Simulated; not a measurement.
Reactions of C$_{2}$H$_{8}$O$_{2}$Si, SMILES `CO[SiH](C)O`.

Calculated with an electronic-structure code (gas phase, PBE0-D4/def2-TZVP geometries, no zero-point term in ΔE). CBS: MP2 limit from def2 TZ/QZ plus the TZ coupled-cluster correction, frozen cores. This one scheme is used for every species, atoms too. Functionals use def2-TZVPP. Open shells (•) are unrestricted, without spin–orbit coupling. One conformer a species, not always the lowest.

```json
{"reaction": "`CO[SiH](C)O` + HCl → `C[SiH](O)Cl` + CH₃OH", "CCSD(T)/CBS(def2) (kJ/mol)": "1"}
{"reaction": "`CO[SiH](C)O` + HCl → `CO[SiH](O)Cl` + CH₄", "CCSD(T)/CBS(def2) (kJ/mol)": "?"}
{"reaction": "`CO[SiH](C)O` + H₂S → `C[SiH](O)S` + CH₃OH", "CCSD(T)/CBS(def2) (kJ/mol)": "?"}
{"reaction": "`CO[SiH](C)O` + `[SiH3]`• → `CO[Si](C)O`• + SiH₄", "CCSD(T)/CBS(def2) (kJ/mol)": "16"}
{"reaction": "`CO[SiH](C)O` → CH₃OH + `CO[SiH]`", "CCSD(T)/CBS(def2) (kJ/mol)": "?"}
{"reaction": "`CO[SiH](C)O` + H–F → `CO[SiH](O)F` + CH₄", "CCSD(T)/CBS(def2) (kJ/mol)": "-161"}
{"reaction": "`CO[SiH](C)O` → H• + `CO[Si](C)O`•", "CCSD(T)/CBS(def2) (kJ/mol)": "423"}
{"reaction": "`CO[SiH](C)O` + `O[SiH2]O` → `CO[SiH](O)O[SiH2]O` + CH₄", "CCSD(T)/CBS(def2) (kJ/mol)": "-141"}
{"reaction": "`CO[SiH](C)O` + NH₃ → `CO[SiH](N)O` + CH₄", "CCSD(T)/CBS(def2) (kJ/mol)": "-69"}
{"reaction": "`CO[SiH](C)O` + `O[Si](O)(O)O` → `CO[SiH](C)O[Si](O)(O)O` + H₂O", "CCSD(T)/CBS(def2) (kJ/mol)": "-24"}
```

Problem. Fill in the missing values. (An estimate is asked.)

Solution. Computed: `CO[SiH](C)O` + HCl → `CO[SiH](O)Cl` + CH₄: -113.8 kJ/mol; `CO[SiH](C)O` + H₂S → `C[SiH](O)S` + CH₃OH: +42.3 kJ/mol; `CO[SiH](C)O` → CH₃OH + `CO[SiH]`: +398.7 kJ/mol.

Largest T1 diagnostic: 0.015, for `CO[SiH]`.

Wall-clock times of runs on species here (2 to 19 atoms): PBE0-D4/def2-TZVPP single point (21 runs), 0.15 to 13 s each on 2 to 6 threads, plus one NVIDIA H100 GPU for 3 of the runs; PBE0-D4/def2-TZVP vibrational analysis (16 runs), 0.8 s to 4.1 min each on 2 to 4 threads. They ran on various AMD EPYC and Arm Neoverse processors (where recorded). Some hosts and some GPUs were shared, so the times are rough. The program was a development build.
